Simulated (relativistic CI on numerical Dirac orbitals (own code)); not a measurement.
**Forbidden transitions in Lv XLV**

Calculated at this level of theory: Dirac-Coulomb-Breit CI, orbitals from a KLI potential per configuration, a model potential for QED, unscaled Slater integrals (own radial code, finite nucleus).

Configuration list (outside the closed core [Kr] 4d10 4f14): 5s2 5p6 5d4, 5s2 5p6 5d3 5f, 5s2 5p5 5d5, 5s2 5p6 5d3 5g, 5s2 5p6 5d3 6s, 5s2 5p5 5d4 5f, 5s 5p6 5d5, 5s2 5p6 5d2 5f 6s, 5s2 5p6 5d3 6p, 5s2 5p5 5d4 5g, 5s 5p6 5d4 5f, 5s2 5p6 5d2 5f 5g, 5s2 5p6 5d2 6s 6p, 5s2 5p6 5d3 6d, 5s2 5p6 5d3 7s, 5s2 5p6 5d2 6s2, 5s2 5p6 5d 5f 6s2, 5s2 5p6 5d 5g 6s2, 5s2 5p5 5d2 5f 6s2, 5p6 5d6, 5p5 5d7, 5p5 5d6 5f. Double excitations out of closed p, d and f shells are left out; levels of such configurations are missing from the list, as are those of other unlisted configurations, and high levels can miss mixing partners. These lack a partner that the ground configuration has and come out too high: 5s2 5p5 5d4 5g.

| λ vac (nm) | Lower | Upper | Type | A (s⁻¹) | log gf |
| --- | --- | --- | --- | --- | --- |
| 20.630 | 5s2 5p6 5d4 3H_5 [10] | 5s2 5p6 5d4 1G_4 [30] | M1 | 4.20e+05 | -4.62 |
| 21.650 | 5s2 5p6 5d4 3F_3 [13] | 5s2 5p6 5d4 1G_4 [30] | M1 | 3.56e+05 | -4.65 |
| 22.140 | 5s2 5p6 5d4 3F_3 [5] | 5s2 5p6 5d4 3F_4 [17] | M1 | 3.17e+05 | -4.68 |
| 22.673 | 5s2 5p6 5d4 3F_3 [5] | 5s2 5p6 5d4 3F_2 [16] | M1 | 8.58e+05 | -4.48 |
| 22.688 | 5s2 5p6 5d4 3D_1 [22] | 5s2 5p6 5d4 1D_2 [33] | M1 | 1.08e+06 | -4.38 |
| 23.081 | 5s2 5p6 5d4 5D_4 [20] | 5s2 5p6 5d4 3F_4 [32] | M1 | 1.50e+06 | -3.97 |
| 23.205 | 5s2 5p6 5d4 5D_2 [6] | 5s2 5p6 5d4 3D_1 [22] | M1 | 1.22e+06 | -4.53 |
| 23.247 | 5s2 5p6 5d4 5D_3 [21] | 5s2 5p6 5d4 3F_4 [32] | M1 | 9.31e+05 | -4.17 |
| 23.374 | 5s2 5p6 5d4 5D_0 [7] | 5s2 5p6 5d4 3D_1 [22] | M1 | 1.08e+06 | -4.58 |
| 23.643 | 5s2 5p6 5d4 3H_4 [8] | 5s2 5p6 5d4 3G_5 [23] | M1 | 2.15e+05 | -4.70 |
| 24.113 | 5s2 5p6 5d4 3F_3 [13] | 5s2 5p6 5d4 3D_3 [26] | M1 | 5.65e+05 | -4.46 |
| 24.130 | 5s2 5p6 5d4 5D_2 [6] | 5s2 5p6 5d4 5D_3 [21] | M1 | 1.44e+06 | -4.06 |
| 24.428 | 5s2 5p6 5d4 3H_5 [10] | 5s2 5p6 5d4 3H_6 [24] | M1 | 5.66e+05 | -4.18 |
| 24.439 | 5s2 5p6 5d4 3F_4 [3] | 5s2 5p6 5d4 3F_3 [13] | M1 | 5.32e+05 | -4.48 |
| 24.545 | 5s2 5p6 5d4 3H_5 [10] | 5s2 5p6 5d4 3G_5 [23] | M1 | 3.38e+05 | -4.47 |
| 25.043 | 5s2 5p6 5d4 3H_4 [8] | 5s2 5p6 5d4 5D_4 [20] | M1 | 1.58e+06 | -3.87 |
| 25.058 | 5s2 5p6 5d4 1I_6 [11] | 5s2 5p6 5d4 3H_6 [24] | M1 | 4.83e+05 | -4.23 |
| 25.064 | 5s2 5p6 5d4 5D_1 [2] | 5s2 5p6 5d4 5D_0 [7] | M1 | 2.52e+06 | -4.63 |
| 25.101 | 5s2 5p6 5d4 5D_3 [9] | 5s2 5p6 5d4 5D_3 [21] | M1 | 8.40e+05 | -4.26 |
| 25.119 | 5s2 5p6 5d4 3F_4 [17] | 5s2 5p6 5d4 3F_3 [29] | M1 | 6.02e+05 | -4.40 |
| 25.248 | 5s2 5p6 5d4 3F_3 [5] | 5s2 5p6 5d4 3G_4 [14] | M1 | 2.21e+05 | -4.72 |
| 25.261 | 5s2 5p6 5d4 5D_1 [2] | 5s2 5p6 5d4 5D_2 [6] | M1 | 1.58e+06 | -4.12 |
| 25.298 | 5s2 5p6 5d4 5D_3 [9] | 5s2 5p6 5d4 5D_4 [20] | M1 | 5.29e+05 | -4.34 |
| 25.512 | 5s2 5p6 5d4 5D_2 [4] | 5s2 5p6 5d4 3D_1 [12] | M1 | 1.04e+06 | -4.52 |
| 25.883 | 5s2 5p6 5d4 3F_4 [3] | 5s2 5p6 5d4 3H_5 [10] | M1 | 5.63e+05 | -4.21 |
| 26.379 | 5s2 5p6 5d4 3G_4 [14] | 5s2 5p6 5d4 3G_5 [23] | M1 | 4.81e+05 | -4.26 |
| 26.968 | 5s2 5p6 5d4 3F_4 [3] | 5s2 5p6 5d4 3H_4 [8] | M1 | 1.06e+06 | -3.98 |
| 26.986 | 5s2 5p6 5d4 3P_0 [1] | 5s2 5p6 5d4 5D_1 [2] | M1 | 1.17e+06 | -4.42 |
| 27.477 | 5s2 5p6 5d4 5D_2 [4] | 5s2 5p6 5d4 5D_3 [9] | M1 | 4.79e+05 | -4.42 |
| 28.071 | 5s2 5p6 5d4 3F_3 [5] | 5s2 5p6 5d4 5D_3 [9] | M1 | 6.86e+05 | -4.25 |

Terms are leading LS components. Brackets give the number of a level in order of energy, since labels repeat. The list gives strong lines, with weight on those to low levels, among the lowest 400 of 10155 levels, so that lines to higher ones, which can be the strongest, are missing. Levels whose partners in the same complex of configurations lie outside the list can be far off, and so can their lines. Rates are taken at the computed energies, electric ones in the length gauge.

At this charge energies of transitions that change n are usually good to better than 1 %, and those within a shell (Δn = 0) to a few per cent.

LS names give the leading component of a level, which can be under half, so a name can repeat, a term be missing and a line seem to break the LS rules.

Cost: the run behind this took 15 s (wall time) on one thread of Arm Neoverse V2. The host was shared with other jobs, which can slow a run.
